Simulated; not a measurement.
Reactions of C2H9NOSi (`C[Si](C)(N)O`).

Computed with an electronic-structure code on PBE0-D4/def2-TZVP structures; ΔE is electronic, products minus reactants. CBS: MP2 limit from def2 TZ/QZ plus the TZ coupled-cluster correction, frozen cores. This one scheme is used for every species. Functionals use def2-TZVPP. Elements past krypton have def2 core potentials. For Br, I outer-core shells are correlated without core-valence functions, which leaves a few kJ/mol of doubt a bond. Scalar relativity is left out up to krypton. Each species was taken in one conformer, which may not be the lowest.

```json
{"reaction": "`C[Si](C)(N)O` + NH₃ → `C[Si](C)(N)N` + H₂O", "ωB97M-V (kJ/mol)": "51"}
{"reaction": "`C[Si](C)(N)O` + SiH₄ → `C[Si](N)(O)[SiH3]` + CH₄", "ωB97M-V (kJ/mol)": "14"}
{"reaction": "`C[Si](C)(N)O` → `C[Si]N` + CH₃OH", "ωB97M-V (kJ/mol)": "371"}
{"reaction": "`C[Si](C)(N)O` + `COC(Cl)I` → `CO[Si](C)(N)O` + `CC(Cl)I`", "ωB97M-V (kJ/mol)": "-140"}
{"reaction": "`C[Si](C)(N)O` + SiH₄ → `C[Si](C)(O)[SiH3]` + NH₃", "ωB97M-V (kJ/mol)": "81"}
{"reaction": "`C[Si](C)(N)O` + PH₃ → `C[Si](C)(O)P` + NH₃", "ωB97M-V (kJ/mol)": "51"}
{"reaction": "`C[Si](C)(N)O` + HBr → `C[Si](N)(O)Br` + CH₄", "ωB97M-V (kJ/mol)": "-117"}
{"reaction": "`C[Si](C)(N)O` + H–F → `C[Si](C)(N)F` + H₂O", "ωB97M-V (kJ/mol)": "-54"}
{"reaction": "`C[Si](C)(N)O` + BH₃ → `B[Si](C)(N)O` + CH₄", "ωB97M-V (kJ/mol)": "28"}
{"reaction": "`C[Si](C)(N)O` + CH₄ → trimethylsilanol + NH₃", "ωB97M-V (kJ/mol)": "69"}
```

Task: Give the CCSD(T)/CBS values in the same order. (Estimate.)

Result: Computed: 48, 9, 377, -146, 75, 47, -118, -52, 25, 68 kJ/mol.

Largest T1 diagnostic: 0.013, for `C[Si]N`.

Wall-clock times of runs on species here (2 to 15 atoms): PBE0-D4/def2-TZVPP single point (22 runs), 0.15 to 9 s each on 2 to 4 threads, plus one NVIDIA H100 GPU for 4 of the runs; PBE0-D4/def2-TZVP vibrational analysis (17 runs), 0.8 s to 3.8 min each on 2 to 4 threads, plus one NVIDIA H100 GPU for one of the runs. They ran on various AMD EPYC, Arm Neoverse and Intel Xeon processors (where recorded). Some hosts and some GPUs were shared, so the times are rough. The program was a development build.
